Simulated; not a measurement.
Values are calculated unless marked as measured or tabulated.
Minus the highest occupied eigenvalue as an estimate of the ionisation energy, Bi20+ to Bi39+. The LB94 potential has the -1/r tail that LDA and GGA lack but no energy functional. Code: a radial shooting solver on a logarithmic mesh with Libxc functionals. Model: Dirac Kohn-Sham, LB94 model potential, spin-unpolarised, spherical densities, finite nucleus; open shells fill j = l - 1/2 first; Fermi nuclear charge, rms radius 5.5211 fm.

| species | configuration | HOMO | -e(HOMO) (eV) | <r> (bohr) | IE, NIST (eV) | kind |
|---|---|---|---|---|---|---|
| Bi20+ | [Kr] 4d10 4f14 5s2 5p1 | 5p1/2 | 544.06 | 0.785 | 550 | theory |
| Bi21+ | [Kr] 4d10 4f14 5s2 | 5s1/2 | 623.26 | 0.754 | 620 | theory |
| Bi22+ | [Kr] 4d10 4f13 5s2 | 5s1/2 | 658.82 | 0.744 | 660 | theory |
| Bi23+ | [Kr] 4d10 4f13 5s1 | 5s1/2 | 690.82 | 0.737 | 690 | theory |
| Bi24+ | [Kr] 4d10 4f13 | 4f7/2 | 775.52 | 0.415 | 750 | theory |
| Bi25+ | [Kr] 4d10 4f12 | 4f7/2 | 826.63 | 0.409 | 810 | theory |
| Bi26+ | [Kr] 4d10 4f11 | 4f7/2 | 878.91 | 0.403 | 870 | theory |
| Bi27+ | [Kr] 4d10 4f10 | 4f7/2 | 932.34 | 0.398 | 930 | theory |
| Bi28+ | [Kr] 4d10 4f9 | 4f7/2 | 986.92 | 0.392 | 990 | theory |
| Bi29+ | [Kr] 4d10 4f8 | 4f7/2 | 1042.6 | 0.387 | 1060 | theory |
| Bi30+ | [Kr] 4d10 4f7 | 4f7/2 | 1099.5 | 0.382 | 1120 | theory |
| Bi31+ | [Kr] 4d10 4f6 | 4f5/2 | 1165.0 | 0.374 | 1180 | theory |
| Bi32+ | [Kr] 4d10 4f5 | 4f5/2 | 1224.5 | 0.369 | 1250 | theory |
| Bi33+ | [Kr] 4d10 4f4 | 4f5/2 | 1285.1 | 0.365 | 1310 | theory |
| Bi34+ | [Kr] 4d10 4f3 | 4f5/2 | 1346.7 | 0.360 | 1380 | theory |
| Bi35+ | [Kr] 4d10 4f2 | 4f5/2 | 1409.5 | 0.356 | 1440 | theory |
| Bi36+ | [Kr] 4d10 4f1 | 4f5/2 | 1473.3 | 0.352 | 1500 | theory |
| Bi37+ | [Kr] 4d10 | 4d5/2 | 1779.4 | 0.377 | 1784 | theory |
| Bi38+ | [Kr] 4d9 | 4d5/2 | 1840.2 | 0.374 | 1840 | theory |
| Bi39+ | [Kr] 4d8 | 4d5/2 | 1901.5 | 0.372 | 1902 | theory |

Reference values: NIST Atomic Spectra Database (exp. = measured, semi-emp. = semi-empirical, theory = theoretical value adopted there). Spin polarisation and multiplet splitting are left out.

Beside tabulated values, note that spin-unpolarised runs miss the spin-polarisation part of the exchange energy of open shells.

Timing: 20 timed runs behind this took 0.08 to 0.12 s of wall time each (median 0.095 s), on one thread (processor not recorded).
